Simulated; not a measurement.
Question: All-electron atom: Cf+ in [Rn] 5f10 7s1. Method: scalar-relativistic Kohn-Sham, exchange-only LDA, spin-polarised, spherical densities, point nucleus; open shells are filled with parallel spins first (spin-orbit coupling, left out, can overturn this in heavy ions); computed with a radial shooting solver on a logarithmic mesh with Libxc functionals. Some entries of the table are withheld. Estimate them.

orbital,occ.,eigenvalue (Ry),<r> (bohr),<r^2> (bohr^2)
1s up,1,-9976.736,0.01237,0.0002172
1s down,1,-9976.736,0.01237,0.0002172
2s up,1,-1912.242,0.05192,0.003219
2s down,1,-1912.239,0.05192,0.003219
2p up,3,-1548.289,0.04937,0.002993
2p down,3,-1548.287,0.04937,0.002993
3s up,1,-492.5903,0.1342,0.02066
3s down,1,-492.5533,0.1342,0.02066
3p up,3,-393.1760,0.1401,0.02280
3p down,3,-393.1372,0.1401,0.02280
3d up,5,-315.8065,0.1279,0.01909
3d down,5,-315.7749,0.1279,0.01909
4s up,1,-130.1846,0.2888,0.09409
4s down,1,-130.1566,0.2888,0.09409
4p up,3,-97.83569,0.3143,0.1121
4p down,3,-97.80951,0.3142,0.1121
4d up,5,-68.40956,0.3249,0.1213
4d down,5,-68.38057,0.3249,0.1213
4f up,7,-38.25157,0.3158,0.1160
4f down,7,-38.21158,0.3157,0.1159
5s up,1,-30.01688,0.5887,0.3875
5s down,1,-29.89199,0.5880,0.3865
5p up,3,-19.70472,0.6674,0.5000
5p down,3,-19.54863,0.6664,0.4985
5d up,5,-9.74485,0.7740,0.6805
5d down,5,-9.56370,0.7728,0.6786
6s up,1,-4.61821,1.298,1.886
6s down,1,-4.44559,1.305,1.904
6p up,3,-2.23851,1.655,3.098
6p down,3,-2.10053,1.665,3.134
5f up,7,-0.76954,1.193,(1)
7s up,1,-0.68727,(2),14.32
5f down,3,-0.58905,1.212,(3)
7s down,0,-0.55749,(4),14.81

Answer: 
(1) 5f up <r^2> (bohr^2): 1.787
(2) 7s up <r> (bohr): 3.573
(3) 5f down <r^2> (bohr^2): 1.861
(4) 7s down <r> (bohr): 3.618

Time and hardware: the run behind this took 0.49 s on one thread of Arm Neoverse N1. The host was shared, so the time is rough.
